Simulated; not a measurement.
Q: All-electron atom: the curium ion Cm+ in [Hg] 5f7 6p5.5 7s2 6f0.5 (fractional occupations, a model configuration). Method: Dirac Kohn-Sham, PBE, spin-unpolarised, spherical densities, point nucleus; open shells fill j = l - 1/2 first; computed with a radial shooting solver on a logarithmic mesh with Libxc functionals. Some entries of the table are withheld. Estimate them.

orbital,occ.,eigenvalue (hartree),<r^2> (bohr^2)
1s1/2,2,-4727.949,0.0002309
2s1/2,2,-897.9071,0.003379
2p1/2,2,-866.6226,0.002308
2p3/2,4,-692.2601,0.003469
3s1/2,2,-230.1255,(1)
3p1/2,2,-215.9771,(2)
3p3/2,4,-175.3460,(3)
3d3/2,4,(4),0.01916
3d5/2,6,(5),0.02076
4s1/2,2,-60.48653,0.1007
4p1/2,2,(6),0.09996
4p3/2,4,(7),0.1265
4d3/2,4,-33.13754,0.1245
4d5/2,6,-31.17977,0.1327
4f5/2,6,-17.89801,0.1232
4f7/2,8,-17.36947,0.1271
5s1/2,2,-14.09682,0.4212
5p1/2,2,-11.52080,0.4534
5p3/2,4,-8.82957,0.5741
5d3/2,4,-5.08389,0.7090
5d5/2,6,-4.68283,0.7595
6s1/2,2,-2.47422,2.012
6p1/2,2,-1.70842,2.492
6p3/2,3.5,-1.26108,3.353
5f5/2,6,-0.69302,1.731
5f7/2,1,-0.64108,1.838
7s1/2,2,-0.46317,12.35
6d3/2,0,-0.43822,7.271
6d5/2,0,-0.40653,8.010
7p1/2,0,-0.31075,17.88
7p3/2,0,-0.25704,23.51
6f5/2,0.5,-0.07667,94.98
6f7/2,0,-0.07641,95.99

A: 
(1) 3s1/2 <r^2> (bohr^2): 0.02191
(2) 3p1/2 <r^2> (bohr^2): 0.01961
(3) 3p3/2 <r^2> (bohr^2): 0.02568
(4) 3d3/2 eigenvalue (hartree): -153.4736
(5) 3d5/2 eigenvalue (hartree): -145.4458
(6) 4p1/2 eigenvalue (hartree): -54.04583
(7) 4p3/2 eigenvalue (hartree): -43.22533

The run behind this needed 0.37 s of wall time on one thread (processor not recorded).
